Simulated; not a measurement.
C2H3NSe can be A, `N#CC[SeH]`, or B, `C[Se]C#N`.

Gas-phase electronic energies from the program, PBE0-D4/def2-TZVP geometries. CBS: MP2 limit from def2 TZ/QZ plus the TZ coupled-cluster correction, frozen cores. Functionals use def2-TZVPP. For Se outer-core shells are correlated without core-valence functions, which leaves a few kJ/mol of doubt a bond. Scalar relativity is left out up to krypton. Each species was taken in one conformer, which may not be the lowest.

(1) Which isomer does CCSD(T)/CBS put lower? Give the gap. (An estimate is asked.)

(2) Give E(B) − E(A) in kJ/mol with MP2/def2-TZVPP, PBE0-D4, LDA (SPW92), CCSD(T)/def2-TZVPP, B2PLYP, PBE-D4, ωB97M-V. (Estimate.)

(3) Does the order hold for the free energy at 298.15 K (harmonic terms from PBE0-D4)? (Estimate.)

Largest T1 diagnostic: 0.012.

Results:

(1) Computed: B, by 0.6 kJ/mol. So small a gap doesn't settle the order.

(2) The calculation gave: MP2/def2-TZVPP -4.0, PBE0-D4 1.0, LDA (SPW92) 4.9, CCSD(T)/def2-TZVPP -1.4, B2PLYP -1.8, PBE-D4 -3.0, ωB97M-V 1.3. The order is the other way round with PBE0-D4, LDA (SPW92), ωB97M-V.

(3) The program gave: No: G(B) − G(A) = +4.0 kJ/mol, for one conformer each.

At CCSD(T), def2-SVP lies +11.4 kJ/mol from the extrapolated value and def2-TZVPP −0.8 kJ/mol. Leaving LDA and LC-ωPBE aside and taking each functional with its dispersion term where it has one, the values, not all of them listed here, spread over 7.5 kJ/mol, from revPBE-D4 to BHLYP-D4. LDA lies +8.0 kJ/mol from PBE without D4.

Wall-clock times of runs on species here (7 atoms): revPBE-D4/def2-TZVPP single point (2 runs), 1.8 to 2 s each; PBE0-D4/def2-TZVPP single point (2 runs), 2.5 to 2.9 s each; wB97M-V/def2-TZVPP single point (2 runs), 10 to 11 s each; PBE0-D4/def2-TZVP vibrational analysis (2 runs), 85 to 93 s each. They ran on 2 threads of Arm Neoverse V2. The hosts were shared with other jobs. The program was a development build.
